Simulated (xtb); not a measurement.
HCl$_{3}$OTi, charge +1, doublet, geometry from GFN2-xTB (such geometries of metal compounds can be far from the true shape) (the multiplicity is a formal guess), atoms displaced at random by about 0.06 Å a coordinate; GFN2-xTB (xtb 6.7.1).

A correct input:

Input for xtb:
```
$ xtb mol.xyz --gfn 2 --chrg 1 --uhf 1 --opt --json

# file mol.xyz
6

Ti    -0.38073744     0.09540119    -0.00042729
Cl     1.22731123     1.32597725    -0.61591868
Cl     0.39739670    -0.62766192     1.88603489
Cl    -0.21237356    -1.48534625    -1.27026239
O     -1.78656263     0.87680643     0.13968556
H     -2.82754646     1.35440173     0.16735577
```

It converges to -19.53124 Eh.

Edit:
```diff
-$ xtb mol.xyz --gfn 2 --chrg 1 --uhf 1 --opt --json
+$ xtb mol.xyz --gfn 3 --chrg 1 --uhf 1 --opt --json
```

**Question.** Predict the outcome of the edited job.

**Answer.** --gfn 3 names no method. The program accepts it and gives the same energy as the correct input, -19.53124 Eh, so here the slip does no harm.

Edit:
```diff
-$ xtb mol.xyz --gfn 2 --chrg 1 --uhf 1 --opt --json
+$ xtb mol.xyz --gfn 2 --chrg 1 --uhf 1 --opt --solvent --json
```

**Question.** What does the program do after this edit?

**Answer.** An option is misspelt. The program ignores the option; the run is otherwise unchanged.

Edit:
```diff
-$ xtb mol.xyz --gfn 2 --chrg 1 --uhf 1 --opt --json
+$ xtb mol.xyz --gfn 2 --chrg 1 --uhf 1 --opt --alpb hexanne --json
```

**Question.** What happens when this is run?

**Answer.** The solvent name is misspelt. The program stops before any SCF cycle: `-1- solv_model_loadInternalParam: solvent: 'hexanne' is not parametrized`.
